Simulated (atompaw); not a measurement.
## PBE PAW (atompaw) dataset for Am (Z = 95), scalar-relativistic all-electron reference.

| Property | Result |
| --- | --- |
| Element | Am (Z = 95) |
| Generator | atompaw 4.2.0.5 |
| Type | PAW |
| Functional | PBE |
| Relativity | scalar-relativistic |
| Frozen core | [Xe] 4f14 5d10 |
| Valence charge | 17 |
| Reference configuration | 5f7 6s2 6p6 6d0 7s1.5 7p0.5 |
| Partial waves | 6s (bound); 7s (bound); 6p (bound); 7p (bound); 6d (bound, empty); 6d channel at 3 Ry; 5f (bound); 5f channel at 0.65 Ry |
| Local potential | troulliermartins scheme with l = 4 at -0.5 Ry, radius 2.30 bohr |
| Core correction | smooth core density matched at 2.00 bohr |
| Augmentation charge | besselshape compensation charge, radius 2.80 bohr; PAW radius 3.00 bohr; waves and projectors: bloechl |

All-electron outer shells of the reference configuration (PBE, scalar-relativistic, ld1.x):

| shell | level (eV) | outermost node (bohr) | outermost maximum (bohr) |
| --- | --- | --- | --- |
| 5p | -233.57 | 0.39 | 0.67 |
| 5d | -111.97 | 0.41 | 0.75 |
| 6s | -51.67 | 0.73 | 1.26 |
| 6p | -23.70 | 0.83 | 1.52 |
| 7s | -4.40 | 1.66 | 3.39 |
| 5f | -3.35 | 0.41 | 0.96 |
| 6d | -1.78 | 1.01 | 2.42 |
| 7p | -1.33 | 2.14 | 5.06 |

Task: Estimate the cutoffs (Ry, on a coarse ladder) from which the occupation-weighted sum of valence levels, in a spherical-Bessel basis at the reference potential, stays within 10 and 1 mRy of its value at 400 Ry.

Result: 45 Ry and 55 Ry.

Task: Does the potential have ghost states?

Result: No extra level below or beside the all-electron valence levels (s, p, d, f tested). The logarithmic derivative shows an extra or strongly shifted pseudo pole above the reference energy (s near 1.05 Ry).

Task: Is the overlap operator S = 1 + Σ q|β⟩⟨β| positive definite (Bessel basis up to 400 Ry)?

Result: Yes: its lowest eigenvalue is 0.20 (s channel).

The atompaw run behind this needed 11 s (wall time) on one thread (processor not recorded).
